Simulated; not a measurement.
Nudged elastic band run: ClH₆OPSi₂

Input:

```yaml
crystal:
  periodic: [false, false, false]
  atoms:
    - { symbol: Si, position_ang: [-1.769344, 0.453679, 1.201686] }
    - { symbol: Si, position_ang: [0.396126, 0.608966, 0.338836] }
    - { symbol: Cl, position_ang: [1.776183, 0.156701, 1.84517] }
    - { symbol: O, position_ang: [0.508521, -0.512189, -0.878035] }
    - { symbol: P, position_ang: [1.79899, -0.716549, -1.947207] }
    - { symbol: H, position_ang: [-1.926813, 1.415376, 2.325421] }
    - { symbol: H, position_ang: [-2.758638, 0.781627, 0.139468] }
    - { symbol: H, position_ang: [-2.010959, -0.9271, 1.694282] }
    - { symbol: H, position_ang: [0.790991, 1.953666, -0.155272] }
    - { symbol: H, position_ang: [1.037466, -1.259107, -3.024364] }
    - { symbol: H, position_ang: [2.222777, -2.01207, -1.519384] }
basis:
  gaussian: { orbitals: "6-31G*" }
hamiltonian:
  xc: b3lyp
  dispersion: d4
neb:
  order_check: false
  images: 7
  f_tol: 0.05
  max_iterations: 60
  final_atoms:
    - { symbol: Si, position_ang: [-1.77606696, 0.48971621, 1.25799892] }
    - { symbol: Si, position_ang: [0.27246335, 0.37720254, 0.139271] }
    - { symbol: Cl, position_ang: [1.79278798, -0.04876856, 1.511237] }
    - { symbol: O, position_ang: [0.16816695, -0.84235456, -0.98145871] }
    - { symbol: P, position_ang: [1.28565639, -1.39891056, -2.10657543] }
    - { symbol: H, position_ang: [-1.71649935, 1.56501274, 2.28373228] }
    - { symbol: H, position_ang: [-2.8619569, 0.79921905, 0.28934925] }
    - { symbol: H, position_ang: [-2.05276215, -0.81177037, 1.91856832] }
    - { symbol: H, position_ang: [0.70305975, 1.6308232, -0.53582063] }
    - { symbol: H, position_ang: [1.85976115, -0.1499125, -2.51745141] }
    - { symbol: H, position_ang: [2.39068979, -1.6672572, -1.2382496] }
  initial_path:
    images:
      - { positions_ang: [[-1.769344, 0.453679, 1.201686], [0.396126, 0.608966, 0.338836], [1.776183, 0.156701, 1.84517], [0.508521, -0.512189, -0.878035], [1.79899, -0.716549, -1.947207], [-1.926813, 1.415376, 2.325421], [-2.758638, 0.781627, 0.139468], [-2.010959, -0.9271, 1.694282], [0.790991, 1.953666, -0.155272], [1.037466, -1.259107, -3.024364], [2.222777, -2.01207, -1.519384]] }
      - { positions_ang: [[-1.74915366, 0.45685891, 1.19911917], [0.38875204, 0.51264411, 0.32010095], [1.7515098, 0.03874346, 1.81189307], [0.48895994, -0.63443592, -0.87198599], [1.73784412, -0.76987102, -1.94921917], [-1.87762156, 1.46130272, 2.295625], [-2.74204284, 0.81363045, 0.13754943], [-2.05626045, -0.87641526, 1.72242484], [0.80695789, 1.84872363, -0.18597161], [0.99765518, -1.28761217, -3.03852927], [2.31869954, -1.62056892, -1.42040541]] }
      - { positions_ang: [[-1.72896332, 0.46003881, 1.19655233], [0.38137808, 0.41632222, 0.3013659], [1.72683661, -0.07921407, 1.77861613], [0.46939888, -0.75668283, -0.86593699], [1.67669825, -0.82319303, -1.95123134], [-1.82843012, 1.50722945, 2.265829], [-2.72544768, 0.8456339, 0.13563087], [-2.10156191, -0.82573052, 1.75056768], [0.82292478, 1.74378126, -0.21667123], [0.95784436, -1.31611734, -3.05269453], [2.41462208, -1.22906785, -1.32142682]] }
      - { positions_ang: [[-1.70877298, 0.46321872, 1.1939855], [0.37400412, 0.32000034, 0.28263085], [1.70216341, -0.19717161, 1.7453392], [0.44983781, -0.87892975, -0.85988798], [1.61555237, -0.87651505, -1.95324351], [-1.77923868, 1.55315617, 2.236033], [-2.70885252, 0.87763734, 0.1337123], [-2.14686336, -0.77504578, 1.77871052], [0.83889167, 1.63883889, -0.24737084], [0.91803354, -1.3446225, -3.0668598], [2.51054462, -0.83756677, -1.22244823]] }
      - { positions_ang: [[-1.68858264, 0.46639863, 1.19141866], [0.36663016, 0.22367845, 0.2638958], [1.67749021, -0.31512915, 1.71206226], [0.43027675, -1.00117667, -0.85383897], [1.55440649, -0.92983706, -1.95525568], [-1.73004724, 1.59908289, 2.206237], [-2.69225736, 0.90964079, 0.13179374], [-2.19216482, -0.72436104, 1.80685335], [0.85485856, 1.53389652, -0.27807045], [0.87822272, -1.37312767, -3.08102507], [2.60646716, -0.4460657, -1.12346964]] }
      - { positions_ang: [[-1.71045372, 0.47222802, 1.20806373], [0.34308846, 0.26205947, 0.2327396], [1.70631465, -0.248539, 1.66185595], [0.3647493, -0.96147114, -0.88574391], [1.48721897, -1.04710544, -1.99308562], [-1.72666027, 1.59056535, 2.22561082], [-2.73468225, 0.88203536, 0.17118261], [-2.15731415, -0.74621337, 1.8347821], [0.81690886, 1.55812819, -0.342508], [1.12360733, -1.06732388, -2.94013165], [2.55252282, -0.75136357, -1.15216463]] }
      - { positions_ang: [[-1.7323248, 0.47805742, 1.22470879], [0.31954676, 0.3004405, 0.2015834], [1.7351391, -0.18194886, 1.61164963], [0.29922185, -0.92176561, -0.91764884], [1.42003144, -1.16437381, -2.03091556], [-1.72327329, 1.58204782, 2.24498464], [-2.77710713, 0.85442992, 0.21057149], [-2.12246349, -0.7680657, 1.86271084], [0.77895916, 1.58235986, -0.40694554], [1.36899194, -0.76152009, -2.79923824], [2.49857848, -1.05666145, -1.18085962]] }
      - { positions_ang: [[-1.75419588, 0.48388682, 1.24135386], [0.29600505, 0.33882152, 0.1704272], [1.76396354, -0.11535871, 1.56144332], [0.2336944, -0.88206009, -0.94955377], [1.35284392, -1.28164218, -2.0687455], [-1.71988632, 1.57353028, 2.26435846], [-2.81953202, 0.82682449, 0.24996037], [-2.08761282, -0.78991804, 1.89063958], [0.74100945, 1.60659153, -0.47138308], [1.61437655, -0.45571629, -2.65834483], [2.44463413, -1.36195932, -1.20955461]] }
      - { positions_ang: [[-1.77606696, 0.48971621, 1.25799892], [0.27246335, 0.37720254, 0.139271], [1.79278798, -0.04876856, 1.511237], [0.16816695, -0.84235456, -0.98145871], [1.28565639, -1.39891056, -2.10657543], [-1.71649935, 1.56501274, 2.28373228], [-2.8619569, 0.79921905, 0.28934925], [-2.05276215, -0.81177037, 1.91856832], [0.70305975, 1.6308232, -0.53582063], [1.85976115, -0.1499125, -2.51745141], [2.39068979, -1.6672572, -1.2382496]] }
```

Launched with:

```bash
$ dft run input.yaml --threads 2 --pin off --max-ram 3072MiB --backend cpu --events-out ev --progress --plain --runs-dir out
```

Output, in part (warnings, iteration lines):

```
NEB end point (image 0): max|allowed force component| = 1.067e-2 eV/Å (the criterion of neb.relax_end_points is 1.000e-2)
NEB end point (image 8): max|allowed force component| = 8.344e-3 eV/Å (the criterion of neb.relax_end_points is 1.000e-2)
NEB iter   1: max|band force component| = 4.733e1 eV/Å  barrier→ = 10.5962 eV  barrier← = 10.6191 eV  Δτ_max = 0.2000 Å  (234 SCF iters)
NEB iter   2: max|band force component| = 9.721e0 eV/Å  barrier→ = 2.3128 eV  barrier← = 2.3358 eV  Δτ_max = 0.2000 Å  (203 SCF iters)
NEB iter   3: max|band force component| = 6.479e0 eV/Å  barrier→ = 1.5599 eV  barrier← = 1.5829 eV  Δτ_max = 0.1976 Å  (197 SCF iters)
NEB iter   4: max|band force component| = 2.077e0 eV/Å  barrier→ = 1.2941 eV  barrier← = 1.3171 eV  Δτ_max = 0.1123 Å  (196 SCF iters)
NEB iter   5: max|band force component| = 7.414e-1 eV/Å  barrier→ = 1.2310 eV  barrier← = 1.2539 eV  Δτ_max = 0.2000 Å  (198 SCF iters)
NEB iter   6: max|band force component| = 6.341e-1 eV/Å  barrier→ = 1.3773 eV  barrier← = 1.4003 eV  Δτ_max = 0.1996 Å  (190 SCF iters)
NEB iter   7: max|band force component| = 6.511e-1 eV/Å  barrier→ = 1.3501 eV  barrier← = 1.3731 eV  Δτ_max = 0.1001 Å  (184 SCF iters)
NEB iter   8: max|band force component| = 3.509e0 eV/Å  barrier→ = 1.4453 eV  barrier← = 1.4682 eV  CI = image 3  Δτ_max = 0.1988 Å  (198 SCF iters)
NEB iter   9: max|band force component| = 3.486e0 eV/Å  barrier→ = 1.4117 eV  barrier← = 1.4347 eV  CI = image 4  Δτ_max = 0.2000 Å  (190 SCF iters)
NEB iter  10: max|band force component| = 2.847e0 eV/Å  barrier→ = 1.6216 eV  barrier← = 1.6446 eV  CI = image 3  Δτ_max = 0.1956 Å  (192 SCF iters)
NEB iter  11: max|band force component| = 3.667e0 eV/Å  barrier→ = 1.5206 eV  barrier← = 1.5435 eV  CI = image 4  Δτ_max = 0.2000 Å  (194 SCF iters)
NEB iter  12: max|band force component| = 3.129e0 eV/Å  barrier→ = 1.6060 eV  barrier← = 1.6289 eV  CI = image 3  Δτ_max = 0.1972 Å  (194 SCF iters)
NEB iter  13: max|band force component| = 3.787e0 eV/Å  barrier→ = 1.4418 eV  barrier← = 1.4648 eV  CI = image 4  Δτ_max = 0.2000 Å  (196 SCF iters)
NEB iter  14: max|band force component| = 3.098e0 eV/Å  barrier→ = 1.6425 eV  barrier← = 1.6654 eV  CI = image 3  Δτ_max = 0.1969 Å  (194 SCF iters)
NEB iter  15: max|band force component| = 3.758e0 eV/Å  barrier→ = 1.5033 eV  barrier← = 1.5263 eV  CI = image 4  Δτ_max = 0.2000 Å  (195 SCF iters)
NEB iter  16: max|band force component| = 3.063e0 eV/Å  barrier→ = 1.6831 eV  barrier← = 1.7061 eV  CI = image 3  Δτ_max = 0.1975 Å  (195 SCF iters)
NEB iter  17: max|band force component| = 3.805e0 eV/Å  barrier→ = 1.4536 eV  barrier← = 1.4766 eV  CI = image 4  Δτ_max = 0.2000 Å  (195 SCF iters)
NEB iter  18: max|band force component| = 2.914e0 eV/Å  barrier→ = 1.7006 eV  barrier← = 1.7236 eV  CI = image 3  Δτ_max = 0.1972 Å  (194 SCF iters)
NEB iter  19: max|band force component| = 3.851e0 eV/Å  barrier→ = 1.4131 eV  barrier← = 1.4361 eV  CI = image 4  Δτ_max = 0.1999 Å  (195 SCF iters)
NEB iter  20: max|band force component| = 2.834e0 eV/Å  barrier→ = 1.7263 eV  barrier← = 1.7493 eV  CI = image 3  Δτ_max = 0.1970 Å  (194 SCF iters)
NEB iter  21: max|band force component| = 3.838e0 eV/Å  barrier→ = 1.4086 eV  barrier← = 1.4315 eV  CI = image 4  Δτ_max = 0.2000 Å  (195 SCF iters)
NEB iter  22: max|band force component| = 2.798e0 eV/Å  barrier→ = 1.7414 eV  barrier← = 1.7644 eV  CI = image 3  Δτ_max = 0.1973 Å  (193 SCF iters)
NEB iter  23: max|band force component| = 3.874e0 eV/Å  barrier→ = 1.3942 eV  barrier← = 1.4172 eV  CI = image 4  Δτ_max = 0.2000 Å  (196 SCF iters)
NEB iter  24: max|band force component| = 2.809e0 eV/Å  barrier→ = 1.7469 eV  barrier← = 1.7699 eV  CI = image 3  Δτ_max = 0.1975 Å  (195 SCF iters)
NEB iter  25: max|band force component| = 3.878e0 eV/Å  barrier→ = 1.3944 eV  barrier← = 1.4174 eV  CI = image 4  Δτ_max = 0.2000 Å  (194 SCF iters)
NEB iter  26: max|band force component| = 2.634e0 eV/Å  barrier→ = 1.7993 eV  barrier← = 1.8223 eV  CI = image 3  Δτ_max = 0.1971 Å  (196 SCF iters)
NEB iter  27: max|band force component| = 3.883e0 eV/Å  barrier→ = 1.3967 eV  barrier← = 1.4197 eV  CI = image 3  Δτ_max = 0.2000 Å  (194 SCF iters)
NEB iter  28: max|band force component| = 3.383e0 eV/Å  barrier→ = 1.5702 eV  barrier← = 1.5932 eV  CI = image 4  Δτ_max = 0.2000 Å  (197 SCF iters)
NEB iter  29: max|band force component| = 2.365e0 eV/Å  barrier→ = 1.7754 eV  barrier← = 1.7984 eV  CI = image 3  Δτ_max = 0.2000 Å  (199 SCF iters)
NEB iter  30: max|band force component| = 3.803e0 eV/Å  barrier→ = 1.5058 eV  barrier← = 1.5288 eV  CI = image 3  Δτ_max = 0.2000 Å  (193 SCF iters)
NEB iter  31: max|band force component| = 3.528e0 eV/Å  barrier→ = 1.0960 eV  barrier← = 1.1190 eV  CI = image 4  Δτ_max = 0.2000 Å  (191 SCF iters)
NEB iter  32: max|band force component| = 2.775e0 eV/Å  barrier→ = 2.0095 eV  barrier← = 2.0325 eV  CI = image 3  Δτ_max = 0.2000 Å  (198 SCF iters)
NEB iter  33: max|band force component| = 3.760e0 eV/Å  barrier→ = 1.7958 eV  barrier← = 1.8187 eV  CI = image 3  Δτ_max = 0.2000 Å  (193 SCF iters)
NEB iter  34: max|band force component| = 4.125e0 eV/Å  barrier→ = 1.5185 eV  barrier← = 1.5415 eV  CI = image 3  Δτ_max = 0.2000 Å  (195 SCF iters)
NEB iter  35: max|band force component| = 3.901e0 eV/Å  barrier→ = 1.0572 eV  barrier← = 1.0802 eV  CI = image 3  Δτ_max = 0.2000 Å  (195 SCF iters)
NEB iter  36: max|band force component| = 3.066e0 eV/Å  barrier→ = 0.6823 eV  barrier← = 0.7053 eV  CI = image 3  Δτ_max = 0.2000 Å  (194 SCF iters)
NEB iter  37: max|band force component| = 2.288e0 eV/Å  barrier→ = 0.4549 eV  barrier← = 0.4779 eV  CI = image 3  Δτ_max = 0.1999 Å  (193 SCF iters)
NEB iter  38: max|band force component| = 1.843e0 eV/Å  barrier→ = 0.2937 eV  barrier← = 0.3167 eV  CI = image 3  Δτ_max = 0.1994 Å  (195 SCF iters)
NEB iter  39: max|band force component| = 1.446e0 eV/Å  barrier→ = 0.1706 eV  barrier← = 0.1936 eV  CI = image 3  Δτ_max = 0.2000 Å  (194 SCF iters)
NEB iter  40: max|band force component| = 1.409e0 eV/Å  barrier→ = 0.1548 eV  barrier← = 0.1778 eV  CI = image 4  Δτ_max = 0.1960 Å  (192 SCF iters)
NEB iter  41: max|band force component| = 1.410e0 eV/Å  barrier→ = 0.4052 eV  barrier← = 0.4282 eV  CI = image 3  Δτ_max = 0.2000 Å  (191 SCF iters)
NEB iter  42: max|band force component| = 1.198e0 eV/Å  barrier→ = 0.2579 eV  barrier← = 0.2809 eV  CI = image 3  Δτ_max = 0.1997 Å  (194 SCF iters)
NEB iter  43: max|band force component| = 1.067e0 eV/Å  barrier→ = 0.1745 eV  barrier← = 0.1975 eV  CI = image 3  Δτ_max = 0.1997 Å  (195 SCF iters)
NEB iter  44: max|band force component| = 9.370e-1 eV/Å  barrier→ = 0.1207 eV  barrier← = 0.1436 eV  CI = image 3  Δτ_max = 0.2000 Å  (195 SCF iters)
NEB iter  45: max|band force component| = 1.043e0 eV/Å  barrier→ = 0.0954 eV  barrier← = 0.1184 eV  CI = image 3  Δτ_max = 0.2000 Å  (191 SCF iters)
NEB iter  46: max|band force component| = 8.050e-1 eV/Å  barrier→ = 0.0954 eV  barrier← = 0.1184 eV  CI = image 3  Δτ_max = 0.2000 Å  (193 SCF iters)
NEB iter  47: max|band force component| = 8.357e-1 eV/Å  barrier→ = 0.0981 eV  barrier← = 0.1211 eV  CI = image 3  Δτ_max = 0.1989 Å  (194 SCF iters)
NEB iter  48: max|band force component| = 1.132e0 eV/Å  barrier→ = 0.0559 eV  barrier← = 0.0789 eV  CI = image 4  Δτ_max = 0.1973 Å  (192 SCF iters)
NEB iter  49: max|band force component| = 5.061e-1 eV/Å  barrier→ = 0.1076 eV  barrier← = 0.1306 eV  CI = image 4  Δτ_max = 0.1986 Å  (191 SCF iters)
NEB iter  50: max|band force component| = 3.791e-1 eV/Å  barrier→ = 0.0518 eV  barrier← = 0.0747 eV  CI = image 4  Δτ_max = 0.1989 Å  (191 SCF iters)
NEB iter  51: max|band force component| = 3.653e-1 eV/Å  barrier→ = 0.0494 eV  barrier← = 0.0724 eV  CI = image 4  Δτ_max = 0.2000 Å  (194 SCF iters)
NEB iter  52: max|band force component| = 3.090e-1 eV/Å  barrier→ = 0.0759 eV  barrier← = 0.0989 eV  CI = image 4  Δτ_max = 0.2000 Å  (192 SCF iters)
NEB iter  53: max|band force component| = 5.551e-1 eV/Å  barrier→ = 0.1066 eV  barrier← = 0.1296 eV  CI = image 4  Δτ_max = 0.1002 Å  (190 SCF iters)
NEB iter  54: max|band force component| = 6.095e-1 eV/Å  barrier→ = 0.0980 eV  barrier← = 0.1210 eV  CI = image 4  Δτ_max = 0.2000 Å  (196 SCF iters)
NEB iter  55: max|band force component| = 5.503e-1 eV/Å  barrier→ = 0.1288 eV  barrier← = 0.1518 eV  CI = image 4  Δτ_max = 0.0775 Å  (192 SCF iters)
NEB iter  56: max|band force component| = 7.054e-1 eV/Å  barrier→ = 0.1506 eV  barrier← = 0.1735 eV  CI = image 4  Δτ_max = 0.0828 Å  (181 SCF iters)
NEB iter  57: max|band force component| = 7.807e-1 eV/Å  barrier→ = 0.1700 eV  barrier← = 0.1929 eV  CI = image 4  Δτ_max = 0.2000 Å  (184 SCF iters)
NEB iter  58: max|band force component| = 8.433e-1 eV/Å  barrier→ = 0.3815 eV  barrier← = 0.4045 eV  CI = image 4  Δτ_max = 0.1902 Å  (168 SCF iters)
NEB iter  59: max|band force component| = 1.184e0 eV/Å  barrier→ = 0.3720 eV  barrier← = 0.3950 eV  CI = image 4  Δτ_max = 0.1996 Å  (189 SCF iters)
NEB iter  60: max|band force component| = 1.156e0 eV/Å  barrier→ = 0.5712 eV  barrier← = 0.5942 eV  CI = image 4  Δτ_max = 0.1988 Å  (179 SCF iters)
Error: NEB band did not converge after 60 iterations: max|band force component| = 1.16e0 eV/Å (threshold 5.0e-2); raise `neb.max_iterations` in a new run, which can start from the last band evaluated (`neb.initial_path`, with `crystal.atoms` and `neb.final_atoms` set to its first and last images), …
```

It did not converge within its limit. The band didn't meet its force threshold, so its energies are provisional: the largest band force was still 1.16 eV/Å, and over the last iterations the top moved between 0.37 and 0.57 eV. Neighbouring images lie up to 2.5 Å apart, so the band is torn or far too coarse. Inner images lie below an end point, which means an intermediate or an end that isn't the lowest structure nearby.

Final band (atoms are numbered from 1 in the order of the input):

| image | path coordinate (Å) | energy (kJ/mol) | height of P5 over the plane of its neighbours (Å) |
| --- | --- | --- | --- |
| 0 | 0.00 | 0.0 | -0.78 |
| 1 | 1.79 | 3.2 | -0.77 |
| 2 | 3.58 | 0.1 | -0.75 |
| 3 | 5.37 | -1.5 | -0.75 |
| 4 | 7.17 | 55.1 | 0.51 |
| 5 | 9.70 | 0.4 | 0.78 |
| 6 | 12.24 | 5.2 | 0.78 |
| 7 | 14.78 | 3.4 | 0.77 |
| 8 | 17.32 | -2.2 | 0.76 |

Time of the run: 18 min on 2 threads of Intel(R) Xeon(R) Platinum 8488C (Sapphire Rapids) (shared host), peak memory 0.27 GiB.
